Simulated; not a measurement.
Consider the redistribution: `ClB(Cl)Br` + `C[CH2][InH][OH]` → `CCB(Cl)Br` + `[OH][InH][Cl]`.

Gas-phase electronic energies from the program, PBE0-D4/def2-TZVP geometries. CCSD(T)/CBS adds triple-zeta CCSD(T) − MP2 to the extrapolated MP2 energy (def2 sets, frozen cores). Elements past krypton have def2 core potentials. For Br, In outer-core shells are correlated without core-valence functions, which leaves a few kJ/mol of doubt a bond. Scalar relativity is left out up to krypton. Each species was taken in one conformer, which may not be the lowest.

```
          species  CCSD/def2-TZVPP energy (Eh)
      `ClB(Cl)Br`                  -3517.03085
`C[CH2][InH][OH]`                   -344.86339
      `CCB(Cl)Br`                  -3136.34595
  `[OH][InH][Cl]`                   -725.58283
```

Question: Work out ΔE.

Answer: ΔE = (-3136.34595) + (-725.58283) − (-3517.03085) − (-344.86339) = -0.03454 Eh = -0.94 eV. CCSD(T)/CBS gives -0.92 eV.

Largest T1 diagnostic among the species: 0.015.

From PBE to PBE0 (25 % exact exchange), in def2-TZVPP and without D4, ΔE moves by −0.10 eV. Leaving LDA and LC-ωPBE aside and taking each functional with its dispersion term where it has one, the values, not all of them listed here, spread over 0.22 eV, from BHLYP-D4 to revPBE-D4. At CCSD(T), def2-SVP lies +0.05 eV from the extrapolated value and def2-TZVPP +0.03 eV.

Wall-clock times of runs on species here (4 to 11 atoms): revPBE-D4/def2-TZVPP single point (4 runs), 1.2 to 3.9 s each; PBE0-D4/def2-TZVP vibrational analysis (4 runs), 44 s to 2.9 min each. They ran on 2 to 4 threads of AMD EPYC 7R13 or Intel Xeon Platinum 8559C (where recorded). Some hosts were shared, so the times are rough. The program was a development build.
